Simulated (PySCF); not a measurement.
**Substituent effects on heavy-element NMR**

GIAO PBE0/pcSseg-1 with x2c-TZVPall-2c (s decontracted) on the heavy atoms, X2C, PBE0-D3(BJ)/def2-SVP geometries, gas phase, PySCF. M is the heaviest atom of each compound, L the lightest kind of atom bonded to it; the spin change is spin–orbit less spin-free X2C; one conformer each, equivalent atoms averaged; a dash stands where the basis or a missing run makes a value unusable.

Known, with spin–orbit coupling:
```json
{"compound": "In(NH2Me)F3", "M": "In", "σ(M), ppm": "4292", "δ(M), ppm (reference)": "-315 (InCl4-)", "L": "N", "σ(L), ppm": "228.8", "spin change at L, ppm": "-1.8", "size of Vzz(M), au": "2.01"}
```

**Question.** Fill in the table for: In(NHMe2)F3; In(OMe2)F3; In(PMe2H)F3.

**Answer.** 
```json
{"compound": "In(NHMe2)F3", "M": "In", "σ(M), ppm": "4303", "δ(M), ppm (reference)": "-326 (InCl4-)", "L": "N", "σ(L), ppm": "219.4", "spin change at L, ppm": "-1.7", "size of Vzz(M), au": "1.86"}
{"compound": "In(OMe2)F3", "M": "In", "σ(M), ppm": "4378", "δ(M), ppm (reference)": "-401 (InCl4-)", "L": "O", "σ(L), ppm": "327.7", "spin change at L, ppm": "-0.5", "size of Vzz(M), au": "2.82"}
{"compound": "In(PMe2H)F3", "M": "In", "σ(M), ppm": "4234", "δ(M), ppm (reference)": "-257 (InCl4-)", "L": "F", "σ(L), ppm": "386.2", "spin change at L, ppm": "+1.7", "size of Vzz(M), au": "1.81"}
```

Time and hardware: 8 timed runs behind this (inputs of 11 to 14 atoms) took 57 s to 4.6 min of wall time each (median 2.2 min), on one thread of Arm Neoverse V1 or Arm Neoverse V2. The hosts were shared with other jobs.
